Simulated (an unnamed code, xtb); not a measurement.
One start relaxed at several levels (xtb for GFN2-xTB, else the unnamed code in def2-TZVP with def2 ECPs; the unnamed code runs restricted): GeI4, start shape: square planar.

```xyz
5

Ge     0.0000     0.0000     0.0000
I     -0.1354     1.8877    -1.7327
I     -2.4365     0.4421     0.6720
I      0.1354    -1.8877     1.7327
I      2.4365    -0.4421    -0.6720
```
Charge 0, spin multiplicity 1.

The start has about D4h symmetry, which a relaxation tends to keep; saddle points are then followed down their imaginary modes, and whether a run stops on one can hang on numerical noise. Bonds are judged by distance (1.2 times the sum of covalent radii, 1.32 for bridging hydrogen, 1.5 where pieces are held stiffly; atoms across a flat four-ring of two O, N, S or halogen bridges, and doubly bridged s-block atoms, are not joined).

```csv
level,first stationary point,lowering from it (kcal/mol),final structure,point group,Ge–I bonds (Å),lowest mode (cm⁻¹),"rough cost (core-s, shared machine)"
GFN2-xTB,"first-order saddle, 39i cm⁻¹",41.1,"same bonds, tetrahedral",Td,2.561,52,-
PBE,"first-order saddle, 47i cm⁻¹",44.3,"same bonds, tetrahedral",Td,2.535,49,300
PBE0,[?],[?],"same bonds, tetrahedral",Td,[?],52,800
```

Task: Estimate the withheld PBE0 entries.

Result: 
- PBE0, first stationary point: first-order saddle, 52i cm⁻¹
- PBE0, lowering from it (kcal/mol): 50.8
- PBE0, Ge–I bonds (Å): 2.506
